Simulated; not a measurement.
The same path of CH4BF + H2O (10 atoms, charge 0, multiplicity 1) was run twice with different band settings. Lost on the way: B1–F2, O8–H10. Made: B1–O8, F2–H10.

Level of theory: RHF/def2-SVP.

Relaxed end points:

```xyz
10
Properties=species:S:1:pos:R:3
B 0.053 -0.275 0.014
F 0.065 -0.800 1.242
C 1.416 -0.119 -0.762
H 1.603 -1.048 -1.313
H 1.379 0.685 -1.499
H 2.265 0.039 -0.093
H -1.019 -0.186 -0.517
O -0.066 1.908 0.924
H 0.764 2.352 1.030
H -0.385 1.742 1.801
```

```xyz
10
Properties=species:S:1:pos:R:3
B 0.403 0.171 -0.172
F -1.735 0.975 2.636
C 1.631 0.099 -1.159
H 1.977 -0.936 -1.236
H 1.314 0.387 -2.166
H 2.481 0.724 -0.874
H -0.606 -0.446 -0.373
O 0.410 0.926 0.958
H 1.204 1.415 1.119
H -1.003 0.981 2.095
```

Common settings: spring 5.0 eV/Å²; optimiser quadratic models (default); start path through a guess of the saddle point; force threshold 0.03 eV/Å; iteration limit 60; end points relaxed.

| run | movable images | climbing image |
| --- | --- | --- |
| 1 | 5 | yes |
| 2 | 3 | no |

Problem. What does each run give, and how far can it be trusted?

Solution. Run 1: converged after 39 iterations, highest image 1.374 eV above the first end. Neighbouring images differ by up to 1.3 eV, so the band resolves the path poorly. A vibrational analysis at the climbing image gives one clearly imaginary mode, 1528i cm⁻¹: a first-order saddle point.
Run 2: converged after 16 iterations, highest image 0.228 eV above the first end. No image climbed, so the highest image needn't sit at the top of the path. A band with more images between the same ends climbed to 1.37 eV, so this one has probably stepped over the top. So few images can step over the top or miss a turn of the path.
The orbitals stay closed-shell, which can raise the energy where a bond breaks towards radicals; this wasn't checked here.

Timing: 5 timed runs behind this took 14 s to 2.7 min of wall time each (median 44 s), on one thread of Intel Xeon 6975P-C (Granite Rapids). Launch command: `dft run input.yaml --threads 1 --pin off --max-ram 2048MiB --backend cpu --events-out ev --progress --plain --runs-dir out`. The hosts were shared, and the program was a development build.
